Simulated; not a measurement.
Consider the formal exchange of groups at a B–N bond: `BN[SiH2]NC` + `FCBr` → `BC(F)Br` + `CN[SiH2]N`.

Isolated molecules relaxed with PBE0-D4/def2-TZVP; ΔE leaves out vibrations. CCSD(T)/CBS is the MP2 limit (def2-TZVPP, def2-QZVPP) plus CCSD(T) − MP2 in def2-TZVPP, frozen cores. DFT in def2-TZVPP. B3LYP here is the variant with VWN-RPA as its local correlation; programs differ in this. For Br outer-core shells are correlated without core-valence functions, which leaves a few kJ/mol of doubt a bond. Scalar relativity is left out up to krypton. One conformer a species, not always the lowest. Close contacts that the SMILES don't draw, and that count in the energies: Br···B 2.28 Å in `BC(F)Br`.

`BN[SiH2]NC`:

```xyz
14

B     0.755    2.122   -0.980
N     1.160    0.819   -0.676
Si    0.800   -0.080    0.781
N    -0.256   -1.402    0.579
C    -1.638   -1.300    0.166
H     0.105    2.730   -0.178
H     1.057    2.613   -2.031
H     1.697    0.337   -1.385
H     0.200    0.933    1.682
H     2.059   -0.665    1.309
H     0.125   -2.333    0.541
H    -2.006   -0.291    0.368
H    -1.784   -1.491   -0.904
H    -2.273   -1.992    0.726
```

`FCBr`:

Cartesian coordinates in Å:
```
F 1.258 -0.206 0.517
C 0.092 -0.029 -0.142
Br -1.344 0.346 1.099
H 0.170 0.831 -0.804
H -0.176 -0.943 -0.669
```

`BC(F)Br`:

Z-matrix (Å, degrees):
```
B
Br 1 2.276
C 1 1.547 2 61.6
H 1 1.191 2 105.4 3 113.8
H 1 1.191 2 107.7 3 -112.9
F 3 1.333 1 121.4 2 -106.2
H 3 1.088 1 124.6 2 97.7
```

`CN[SiH2]N`:

```xyz
12

C     0.521    1.361   -1.270
N     0.410    0.657   -0.013
Si   -0.160   -0.943    0.181
N    -0.793   -1.097    1.763
H     0.266    2.420   -1.157
H    -0.183    0.933   -1.988
H     1.521    1.301   -1.718
H     0.977    1.044    0.725
H     0.845   -2.046    0.103
H    -1.107   -1.118   -0.961
H    -0.731   -1.974    2.253
H    -1.567   -0.539    2.082
```

```
             level  ΔE (kcal/mol)  difference from CCSD(T)/CBS
            PBE-D4           24.9                         -3.0
         r2SCAN-D4           25.7                         -2.2
           PBE0-D4           26.4                         -1.5
          B3LYP-D4           28.7                          0.8
           ωB97M-V           27.9                          0.0
            B2PLYP           28.8                          0.9
               PBE           24.8                         -3.1
            r2SCAN           25.6                         -2.3
              PBE0           26.3                         -1.6
SCS-MP2/def2-TZVPP           29.7                          1.8
   CCSD/def2-TZVPP           29.6                          1.7
CCSD(T)/def2-TZVPP           28.5                          0.6
SCS-MP2/def2-QZVPP           29.4                          1.5
      HF/CBS(def2)           33.9                          6.0
     MP2/CBS(def2)           27.6                         -0.3
    CCSD/CBS(def2)           29.0                          1.1
       CCSD(T)/CBS           27.9                            0
```

Largest T1 diagnostic among the species: 0.012.

In def2-TZVPP, CCSD(T) changes the Hartree–Fock value by −5.2 kcal/mol (the triples alone add −1.0 kcal/mol) and MP2 changes it by −5.5 kcal/mol. From PBE to PBE0 (25 % exact exchange), in def2-TZVPP and without D4, ΔE moves by +1.5 kcal/mol.

CCSD(T)/CBS has its own doubt, a few kJ/mol and more with outer-core shells, so smaller differences from it don't rank the levels.

Wall-clock times of runs on species here (5 to 14 atoms): PBE-D4/def2-TZVPP single point (4 runs), 0.8 to 3 s each; B3LYP-D4/def2-TZVPP single point (4 runs), 1.1 to 5.5 s each; B97M-V/def2-TZVPP single point (3 runs), 2.6 to 11 s each; wB97M-V/def2-TZVPP single point (4 runs), 2.9 to 13 s each; PBE0-D4/def2-TZVP relaxation (4 runs), 6.5 to 66 s each; PBE0-D4/def2-TZVP vibrational analysis (3 runs), 14 s to 2 min each. They ran on 2 to 4 threads of various AMD EPYC and Arm Neoverse processors (where recorded). Some hosts were shared, and the program was a development build.
